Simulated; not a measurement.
Results of a calculation; reference values are marked as such.
Question: Level of theory: scalar-relativistic Kohn-Sham, PBE, spin-unpolarised, spherical densities, finite nucleus; Fermi nuclear charge, rms radius of each element as measured or else 0.836 A^(1/3) + 0.57 fm (a radial shooting solver on a logarithmic mesh with Libxc functionals). Response by self-consistent Sternheimer equations with the Hartree and adiabatic LDA kernel, the relativistic mass of each level held fixed and spin-orbit coupling left out. For heavy and open-shell atoms this level of theory can miss by tens of per cent. Rank In, N+, Sc+, Bh, Ru+, Eu+, Sr+, Eu2+, Cu+, Fe+ (NIST ground configurations) by static dipole polarisability, largest first.

Answer: In 85.06, Sr+ 83.37, Eu+ 76.26, Bh 55.42, Sc+ 54.68, Fe+ 25.10, Ru+ 16.99, Eu2+ 10.96, Cu+ 8.481, N+ 3.809 bohr^3.

Run times: 10 timed runs behind this needed 0.11 to 1.1 s of wall time each (median 0.43 s), on one thread (processor not recorded).
